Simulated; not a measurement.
Lr CI, configuration [He] 2s1. Method: non-relativistic Kohn-Sham, PBE, spin-polarised, spherical densities, point nucleus; open shells are filled with parallel spins first (spin-orbit coupling, left out, can overturn this in heavy ions); relativity is left out, which matters for an element this heavy; computed with a radial shooting solver on a logarithmic mesh with Libxc functionals.

Radial electron density D(r) = 4 pi r^2 rho(r):

r (bohr)   D(r) (e/bohr)  spin D(r)
0.0007903          4.890      0.282
0.0009499          6.837      0.394
0.001151           9.630      0.554
0.001395           13.44      0.773
0.00169            18.57       1.06
0.002048           25.32       1.45
0.002481           33.99       1.93
0.002982           44.27       2.50
0.003613           57.04       3.18
0.004378           71.46       3.90
0.005305           86.56       4.59
0.006428           100.6       5.09
0.007788           111.2       5.22
0.009437           115.7       4.77
0.01134            112.0       3.73
0.01374            99.26       2.13
0.01665            79.06      0.571
0.02018            55.95     0.0272
0.02445            35.84       1.63
0.02963            23.35       5.95
0.03561            19.23       11.8
0.04315            19.73       17.4
0.05228            19.92       19.4
0.06335            16.62       16.5
0.07676            10.60       10.6
0.093              4.919       4.92
0.1118             1.663       1.66
0.1355            0.3490      0.349
0.1641           0.04344     0.0434
0.1989          0.002891    0.00289

D(r) has 2 maxima, at r = 0.00951, 0.0486 bohr, and minima at 0.0374 bohr, inside which lie 2.11 electrons.

Time and hardware: the run behind this took 0.03 s of wall time on one thread (processor not recorded).
